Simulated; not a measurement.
`C[SiH](F)[SiH2]F` + `[NH2][GeH2][F]` → `[CH3][GeH]([NH2])[F]` + `F[SiH2][SiH2]F`  (formal exchange of groups at a C–Si bond)

Isolated molecules relaxed with PBE0-D4/def2-TZVP; ΔE leaves out vibrations. CCSD(T)/CBS adds triple-zeta CCSD(T) − MP2 to the extrapolated MP2 energy (def2 sets, frozen cores). This one scheme is used for every species. DFT in def2-TZVPP. B3LYP here is the variant with VWN-RPA as its local correlation; programs differ in this. For Ge outer-core shells are correlated without core-valence functions, which leaves a few kJ/mol of doubt a bond. Scalar relativity is left out up to krypton. One conformer a species, not always the lowest.

`C[SiH](F)[SiH2]F`:

```xyz
11

C     1.091    1.346    0.070
Si   -0.460    0.454    0.569
F    -1.743    1.334    0.150
Si   -0.672   -1.626   -0.517
F     0.635   -2.498   -0.164
H     1.121    1.517   -1.009
H     1.166    2.311    0.577
H     1.965    0.747    0.343
H    -0.511    0.283    2.046
H    -1.864   -2.393   -0.070
H    -0.726   -1.474   -1.996
```

`[NH2][GeH2][F]`:

Cartesian coordinates in Å:
```
N 0.099 0.901 0.716
Ge 0.192 -0.536 -0.383
F -1.387 -0.976 -1.000
H -0.179 1.772 0.288
H -0.405 0.769 1.581
H 0.662 -1.754 0.416
H 1.018 -0.175 -1.619
```

`[CH3][GeH]([NH2])[F]`:

Cartesian coordinates in Å:
```
C -0.489 -0.210 1.382
Ge -0.296 0.422 -0.432
N 1.335 -0.034 -1.090
F -1.575 -0.369 -1.341
H -1.488 0.020 1.753
H -0.347 -1.291 1.412
H 0.252 0.263 2.029
H -0.515 1.921 -0.678
H 1.537 0.286 -2.026
H 1.587 -1.008 -1.009
```

`F[SiH2][SiH2]F`:

```xyz
8

F    -0.199   -2.220   -0.395
Si   -0.409   -0.948    0.565
Si    0.409    0.948   -0.565
F     0.200    2.219    0.396
H    -1.859   -0.829    0.863
H     0.331   -1.196    1.829
H     1.859    0.828   -0.864
H    -0.332    1.198   -1.829
```

```tsv
level	ΔE (kcal/mol)	difference from CCSD(T)/CBS
B3LYP-D4	2.5	1.0
ωB97X-V	2.3	0.8
ωB97M-V	2.6	1.1
PBE	2.8	1.3
r2SCAN	2.8	1.3
HF/def2-TZVPP	1.6	0.1
MP2/def2-TZVPP	1.2	-0.3
SCS-MP2/def2-TZVPP	1.1	-0.4
CCSD/def2-TZVPP	1.2	-0.3
HF/CBS(def2)	1.7	0.2
CCSD(T)/CBS	1.5	0
```

Largest T1 diagnostic among the species: 0.012.

CCSD(T)/CBS has its own doubt, a few kJ/mol and more with outer-core shells, so smaller differences from it don't rank the levels.

Wall times of runs on species here (7 to 11 atoms): PBE0-D4/def2-TZVPP single point (4 runs), 2.4 to 2.9 s each on 2 to 4 threads; B3LYP-D4/def2-TZVPP single point (4 runs), 3.3 to 4.7 s each on 2 to 4 threads; wB97X-V/def2-TZVPP single point (4 runs), 6.5 to 8 s each on 2 to 4 threads; wB97M-V/def2-TZVPP single point (4 runs), 9 to 12 s each on 2 to 4 threads; CCSD(T)/def2-TZVPP single point (4 runs), 4.3 s to 2.7 min each on 2 to 4 threads, plus one NVIDIA H100 GPU for 2 of the runs; PBE0-D4/def2-TZVP vibrational analysis (3 runs), 51 s to 2.2 min each on 2 to 4 threads. They ran on AMD EPYC 7R13 or Arm Neoverse V1. The hosts and some GPUs were shared, so the times are rough. The program was a development build.
